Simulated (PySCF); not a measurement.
Can point charges reproduce the dipole moment of `CCC[C@@H]1C[C@H]1[SeH]`?

Coordinates (PBE0-D3(BJ)/def2-SVP, Å) and charges (e) from the PBE0/pcSseg-1 density (PySCF):

```tsv
atom	x	y	z	Mulliken	IAO	Hirshfeld	ESP-fitted
C1	2.057	0.336	-0.571	-0.2952	-0.4086	-0.1170	-0.3007
C2	1.611	-1.007	-0.012	-0.2636	-0.2429	-0.0637	+0.3533
C3	0.161	-1.373	-0.319	-0.1500	-0.2453	-0.0622	-0.3376
C4	-0.854	-0.439	0.292	-0.2603	-0.1203	-0.0385	+0.0501
C5	-2.252	-0.345	-0.240	-0.0944	-0.2863	-0.0949	-0.3322
C6	-1.299	0.793	-0.447	-0.3340	-0.2652	-0.0685	-0.2004
Se7	-1.446	2.427	0.554	-0.0862	+0.0168	-0.0018	-0.2265
H8	3.119	0.524	-0.353	+0.1195	+0.1387	+0.0402	+0.0609
H9	1.481	1.172	-0.148	+0.1346	+0.1366	+0.0277	+0.0763
H10	1.933	0.372	-1.666	+0.1070	+0.1289	+0.0355	+0.0563
H11	2.264	-1.804	-0.406	+0.1182	+0.1305	+0.0372	-0.0618
H12	1.757	-1.016	1.083	+0.1150	+0.1265	+0.0351	-0.0454
H13	0.009	-1.405	-1.413	+0.0998	+0.1220	+0.0371	+0.1208
H14	-0.040	-2.396	0.044	+0.1281	+0.1357	+0.0394	+0.0651
H15	-0.764	-0.324	1.379	+0.1320	+0.1404	+0.0400	+0.1296
H16	-2.507	-0.945	-1.119	+0.1292	+0.1452	+0.0484	+0.1628
H17	-3.068	-0.207	0.474	+0.1349	+0.1538	+0.0439	+0.1199
H18	-0.891	0.929	-1.453	+0.1521	+0.1494	+0.0418	+0.1509
H19	-2.582	2.970	-0.211	+0.1133	+0.0440	+0.0207	+0.1585
```

What dipole does each set of charges give (1 e·Å = 4.803 D), and what does the density give?

The full density gives (-0.20, -1.14, -0.82) D, 1.42 D in size; dipole vectors point from the negative to the positive end.

```json
{"scheme": "Mulliken", "μx": "-0.41", "μy": "-0.90", "μz": "-0.84", "size (D)": "1.30", "share of the full size (%)": "91", "angle to the full dipole (°)": "13"}
{"scheme": "IAO", "μx": "0.02", "μy": "-0.47", "μz": "-0.06", "size (D)": "0.48", "share of the full size (%)": "34", "angle to the full dipole (°)": "30"}
{"scheme": "Hirshfeld", "μx": "-0.06", "μy": "-0.23", "μz": "-0.10", "size (D)": "0.26", "share of the full size (%)": "18", "angle to the full dipole (°)": "15"}
{"scheme": "ESP-fitted", "μx": "-0.19", "μy": "-1.17", "μz": "-0.88", "size (D)": "1.48", "share of the full size (%)": "104", "angle to the full dipole (°)": "1"}
```

Which set comes closest?

Length of the difference vector: ESP-fitted 0.07 D, Mulliken 0.32 D, IAO 1.04 D, Hirshfeld 1.17 D. Closest: ESP-fitted. ESP charges are fitted to the potential around the molecule, whose slowest-falling term is the dipole's. 

What is left for the Hirshfeld atoms' own dipoles?

The Hirshfeld atoms' densities add up to the full density, so μ = Σ q r + Σ (atomic dipoles). The atomic dipoles sum to (-0.20, -1.14, -0.82) − (-0.06, -0.23, -0.10) = (-0.14, -0.91, -0.72) D, 1.17 D in size.

With the origin at the mean of the coordinates, (-0.069, -0.092, -0.239) Å, which are the largest single terms, by size, of the Hirshfeld dipole along the direction of the full one?

H16 +0.36, H14 +0.32, C3 -0.31, H13 +0.31, C1 +0.25 D; all 19 atoms together +0.25 D. The single terms depend on the origin, their sum doesn't.

Give the size of the full dipole in other units.

1.42 D = 0.558 au = 0.295 e·Å = 4.73 × 10⁻³⁰ C·m.

One conformer (not necessarily the lowest) at the PBE0-D3(BJ)/def2-SVP geometry, without solvent, vibrations or thermal averaging. The calculation is non-relativistic, for selenium too.

Conformer computed: `[CH3:1][CH2:2][CH2:3][C@@H:4]1[CH2:5][C@H:6]1[SeH:7]`: C1–C2–C3–C4 -63°, C2–C3–C4–C5 160°, H–Se7–C6–C5 -77°.

The PBE0/pcSseg-1 NMR shielding run behind this (19 atoms in its input) needed 33 s of wall time on one thread (processor not recorded).
